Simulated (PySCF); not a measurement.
Geometry:
| atom | x (Å) | y (Å) | z (Å) |
| --- | --- | --- | --- |
| Sn1 | -1.419 | -0.023 | -0.512 |
| Cl2 | -2.254 | 1.493 | -2.084 |
| Cl3 | -3.085 | -1.529 | 0.137 |
| C4 | -0.416 | 0.940 | 1.152 |
| Sn5 | 1.439 | 0.012 | 0.518 |
| Cl6 | 2.279 | -1.503 | 2.090 |
| Cl7 | 3.100 | 1.522 | -0.133 |
| C8 | 0.435 | -0.956 | -1.142 |
| H9 | -0.762 | 0.600 | 2.138 |
| H10 | -0.416 | 2.038 | 1.105 |
| H11 | 0.433 | -2.054 | -1.087 |
| H12 | 0.782 | -0.623 | -2.131 |

Geometry: PBE0-D3(BJ)/def2-SVP; GIAO shifts from PySCF 2.14.0 with density-fitted response routines, gas phase, scalar relativity only through the core potential, averaged over equivalent atoms.

At wB97X-D/pcSseg-1 (def2-TZVP on Sn) (250 basis functions, 3.2 min wall time on 1 thread of an Intel Xeon, shared host):
```csv
atoms,δ (ppm)
Cl2/Cl3/Cl6/Cl7,37.2
C4/C8,49.2
H9/H10/H11/H12,2.79
```

δ = σ(ref) − σ, references computed at the same level: 35Cl (σ = 939.37 ppm) vs HCl; 13C (σ = 184.54 ppm), 1H (σ = 31.38 ppm) against TMS.

Q: What do these become at PBE0/pcSseg-1 (def2-TZVP on Sn)?

A: 
| atoms | δ at PBE0/pcSseg-1 (def2-TZVP on Sn) | change |
| --- | --- | --- |
| Cl2/Cl3/Cl6/Cl7 | 60.0 | +22.8 |
| C4/C8 | 54.0 | +4.8 |
| H9/H10/H11/H12 | 2.97 | +0.18 |

References, each an isolated molecule treated in the same way: 35Cl (943.27 ppm) vs HCl; TMS for 13C (184.41 ppm), 1H (31.27 ppm).

The largest change is at Cl2/Cl3/Cl6/Cl7 (chlorine bonded to Sn). Cost: 250 basis functions, 2.9 min wall time on 1 thread of an Intel Xeon, shared host.

Sn is described by an effective core potential, so it has no shielding of its own here; spin–orbit effects on the atoms bonded to it, which can be large, are absent, and the values of these neighbours are rough.
